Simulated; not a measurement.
Values are calculated unless marked as measured or tabulated.
I+, configuration [Kr] 4d10 5p4 6s2 (not the ground configuration).

Level of theory: scalar-relativistic Kohn-Sham, PW91, spin-polarised, spherical densities, finite nucleus; open shells are filled with parallel spins first (spin-orbit coupling, left out, can overturn this in heavy ions); Fermi nuclear charge, rms radius 4.75 fm (a radial shooting solver on a logarithmic mesh with Libxc functionals).

Energy parts (eV):
total: -193609.583
kinetic: 203208.516
electron-nucleus: -467375.466
Hartree: 75489.243
exchange-correlation: -4931.875

Orbitals (lengths in bohr, moments of r in powers of bohr; r(90%) holds 90 % of the orbital's charge):
| orbital | occ. | eigenvalue (eV) | <r^4> | r(90%) | <1/r> | <r^2> |
|---|---|---|---|---|---|---|
| 1s up | 1 | -33008.24 | 2.642e-06 | 0.0490 | 56.83 | 0.001005 |
| 1s down | 1 | -33008.15 | 2.642e-06 | 0.0490 | 56.83 | 0.001005 |
| 2s up | 1 | -5118.411 | 0.0004502 | 0.181 | 13.02 | 0.01619 |
| 2s down | 1 | -5118.371 | 0.0004502 | 0.181 | 13.02 | 0.01619 |
| 2p up | 3 | -4596.774 | 0.0003254 | 0.167 | 12.46 | 0.01282 |
| 2p down | 3 | -4596.702 | 0.0003254 | 0.167 | 12.46 | 0.01282 |
| 3s up | 1 | -1050.340 | 0.01933 | 0.461 | 4.667 | 0.1128 |
| 3s down | 1 | -1050.262 | 0.01933 | 0.461 | 4.667 | 0.1128 |
| 3p up | 3 | -881.2690 | 0.02030 | 0.468 | 4.438 | 0.1130 |
| 3p down | 3 | -881.1810 | 0.02030 | 0.468 | 4.438 | 0.1130 |
| 3d up | 5 | -627.8839 | 0.01774 | 0.453 | 4.200 | 0.09856 |
| 3d down | 5 | -627.8005 | 0.01773 | 0.453 | 4.200 | 0.09855 |
| 4s up | 1 | -202.0962 | 0.5611 | 1.07 | 1.888 | 0.6176 |
| 4s down | 1 | -201.9042 | 0.5596 | 1.07 | 1.888 | 0.6171 |
| 4p up | 3 | -149.0516 | 0.7725 | 1.16 | 1.729 | 0.7127 |
| 4p down | 3 | -148.8433 | 0.7674 | 1.15 | 1.730 | 0.7112 |
| 4d up | 5 | -71.6059 | 1.625 | 1.39 | 1.448 | 0.9792 |
| 4d down | 5 | -71.2694 | 1.582 | 1.38 | 1.453 | 0.9691 |
| 5p up | 3 | -23.5715 | 39.07 | 3.08 | 0.6083 | 5.091 |
| 5p down | 1 | -21.8014 | 42.34 | 3.15 | 0.6037 | 5.242 |
| 6s up | 1 | -8.4379 | 635.2 | 6.18 | 0.2940 | 21.08 |
| 6s down | 1 | -8.2174 | 686.4 | 6.29 | 0.2857 | 21.96 |

The highest occupied level is 6s down at -8.217 eV. The spin density at the nucleus is 1.109 e/bohr^3 (1s -0.357, 2s 0.109, 3s 0.065, 4s 0.127, 6s 1.165). Spin moment in Bohr magnetons: 2.

Time and hardware: the calculation behind this took 0.23 s of wall time on one thread (processor not recorded).
